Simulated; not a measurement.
Born–Oppenheimer molecular dynamics of F₃H₆NOSi (12 atoms, charge 0, multiplicity 1). It starts from a rough guess of a transition structure, not a stationary point.

The calculation used an electronic-structure code, UKS PBE/STO-3G.

| Item | Value |
| --- | --- |
| ensemble | NVE (velocity Verlet) |
| time step | 0.5 fs |
| steps asked | 111 |
| starting velocities drawn for | 300 K |
| seed | 414881 |

Frames 2.5 fs apart, positions in Å.

Velocities at 15.0 fs (Å/ps):

```
Si 7.45 -1.96 -0.91
O -0.36 8.52 -7.82
F -4.02 -6.28 0.67
F 4.01 1.55 -1.58
H -2.29 1.62 20.50
H 0.18 10.80 -0.73
N -7.55 -4.16 8.46
H 1.63 -11.05 24.87
F -4.88 3.63 -2.43
H -5.74 22.36 10.72
H 5.46 -1.76 37.23
H -3.89 -24.24 2.10
```

```xyz
12
Properties=species:S:1:pos:R:3 time_fs=15.0 energy_less_start_eV=-0.243 T=487
Si -1.104 0.380 0.253
O -0.292 -1.324 0.680
F -2.040 -0.480 -0.961
F -1.632 1.921 -0.323
H -1.211 0.629 1.681
H 1.599 -0.010 -0.079
N 0.709 0.791 -0.476
H 0.898 -1.252 0.776
F 1.972 -0.979 0.455
H -0.401 -1.681 -0.383
H 0.978 1.878 -0.274
H 0.615 0.856 -1.592
12
Properties=species:S:1:pos:R:3 time_fs=17.5 energy_less_start_eV=-0.436 T=631
Si -1.086 0.376 0.249
O -0.297 -1.304 0.656
F -2.048 -0.495 -0.956
F -1.621 1.923 -0.326
H -1.221 0.633 1.734
H 1.588 -0.003 -0.074
N 0.690 0.787 -0.459
H 0.904 -1.271 0.811
F 1.961 -0.970 0.449
H -0.407 -1.623 -0.292
H 0.971 1.804 -0.193
H 0.613 0.790 -1.531
12
Properties=species:S:1:pos:R:3 time_fs=20.0 energy_less_start_eV=-0.188 T=444
Si -1.070 0.374 0.243
O -0.305 -1.282 0.636
F -2.051 -0.508 -0.947
F -1.610 1.920 -0.327
H -1.234 0.631 1.748
H 1.542 -0.028 -0.054
N 0.673 0.789 -0.442
H 0.902 -1.266 0.783
F 1.954 -0.962 0.446
H -0.413 -1.636 -0.264
H 0.943 1.693 -0.139
H 0.622 0.739 -1.446
12
Properties=species:S:1:pos:R:3 time_fs=22.5 energy_less_start_eV=-0.373 T=584
Si -1.058 0.375 0.235
O -0.317 -1.259 0.625
F -2.050 -0.517 -0.932
F -1.599 1.913 -0.326
H -1.241 0.619 1.701
H 1.469 -0.055 -0.032
N 0.654 0.782 -0.421
H 0.879 -1.248 0.711
F 1.952 -0.956 0.444
H -0.436 -1.739 -0.363
H 0.951 1.735 -0.081
H 0.639 0.725 -1.475
12
Properties=species:S:1:pos:R:3 time_fs=25.0 energy_less_start_eV=-0.156 T=420
Si -1.051 0.379 0.225
O -0.331 -1.245 0.609
F -2.044 -0.524 -0.912
F -1.587 1.901 -0.324
H -1.243 0.600 1.633
H 1.423 -0.056 -0.019
N 0.637 0.776 -0.401
H 0.852 -1.241 0.633
F 1.952 -0.952 0.444
H -0.464 -1.798 -0.345
H 0.961 1.803 -0.066
H 0.665 0.761 -1.511
12
Properties=species:S:1:pos:R:3 time_fs=27.5 energy_less_start_eV=-0.436 T=632
Si -1.051 0.385 0.210
O -0.346 -1.243 0.586
F -2.035 -0.529 -0.889
F -1.576 1.888 -0.321
H -1.244 0.585 1.613
H 1.452 -0.034 -0.009
N 0.627 0.782 -0.388
H 0.844 -1.262 0.585
F 1.953 -0.950 0.445
H -0.508 -1.788 -0.208
H 0.934 1.762 -0.119
H 0.690 0.829 -1.446
12
Properties=species:S:1:pos:R:3 time_fs=30.0 energy_less_start_eV=-0.388 T=597
Si -1.057 0.391 0.192
O -0.358 -1.244 0.570
F -2.023 -0.531 -0.864
F -1.566 1.874 -0.318
H -1.247 0.578 1.650
H 1.535 0.001 0.004
N 0.625 0.796 -0.380
H 0.843 -1.295 0.574
F 1.956 -0.951 0.446
H -0.615 -1.851 -0.175
H 0.900 1.728 -0.164
H 0.703 0.894 -1.383
12
Properties=species:S:1:pos:R:3 time_fs=32.5 energy_less_start_eV=-0.338 T=558
Si -1.068 0.396 0.174
O -0.366 -1.249 0.562
F -2.012 -0.531 -0.838
F -1.559 1.863 -0.316
H -1.246 0.577 1.682
H 1.607 0.033 0.020
N 0.631 0.807 -0.374
H 0.830 -1.315 0.575
F 1.959 -0.953 0.448
H -0.762 -1.952 -0.216
H 0.893 1.834 -0.132
H 0.702 0.928 -1.441
12
Properties=species:S:1:pos:R:3 time_fs=35.0 energy_less_start_eV=-0.312 T=539
Si -1.080 0.400 0.161
O -0.373 -1.268 0.550
F -2.002 -0.531 -0.815
F -1.555 1.856 -0.316
H -1.240 0.576 1.661
H 1.630 0.043 0.037
N 0.650 0.829 -0.374
H 0.811 -1.312 0.560
F 1.964 -0.958 0.451
H -0.853 -1.929 -0.156
H 0.863 1.905 -0.079
H 0.686 0.927 -1.485
12
Properties=species:S:1:pos:R:3 time_fs=37.5 energy_less_start_eV=-0.355 T=571
Si -1.091 0.401 0.153
O -0.381 -1.293 0.540
F -1.997 -0.533 -0.795
F -1.556 1.855 -0.319
H -1.235 0.578 1.597
H 1.601 0.031 0.052
N 0.679 0.864 -0.380
H 0.799 -1.302 0.518
F 1.969 -0.963 0.455
H -0.892 -1.837 -0.053
H 0.803 1.855 -0.058
H 0.668 0.914 -1.433
12
Properties=species:S:1:pos:R:3 time_fs=40.0 energy_less_start_eV=-0.251 T=491
Si -1.097 0.400 0.152
O -0.381 -1.312 0.541
F -1.998 -0.537 -0.782
F -1.562 1.862 -0.326
H -1.241 0.590 1.553
H 1.549 0.016 0.059
N 0.711 0.897 -0.387
H 0.804 -1.313 0.460
F 1.973 -0.970 0.458
H -0.993 -1.855 -0.085
H 0.755 1.837 -0.045
H 0.664 0.916 -1.397
12
Properties=species:S:1:pos:R:3 time_fs=42.5 energy_less_start_eV=-0.234 T=479
Si -1.097 0.398 0.154
O -0.378 -1.329 0.546
F -2.007 -0.545 -0.775
F -1.572 1.874 -0.335
H -1.263 0.614 1.578
H 1.516 0.017 0.061
N 0.740 0.919 -0.387
H 0.826 -1.363 0.400
F 1.973 -0.977 0.461
H -1.065 -1.890 -0.160
H 0.744 1.949 -0.018
H 0.684 0.949 -1.463
```

Of the whole run (56 fs, mean temperature of the second half 575 K): The conserved energy stayed within 0.73 meV per atom of its start (net change -0.48 meV per atom), so the integration is sound. The system heated up, since it started high on the potential surface and ran downhill. A run of 0.056 ps of so small a system gives no equilibrium averages. The orbitals stay closed-shell, which can raise the energy where a bond breaks towards radicals; this wasn't checked here. Limits of this set-up: minimal basis.

Run time: 18 min on 1 CPU thread of a shared host.
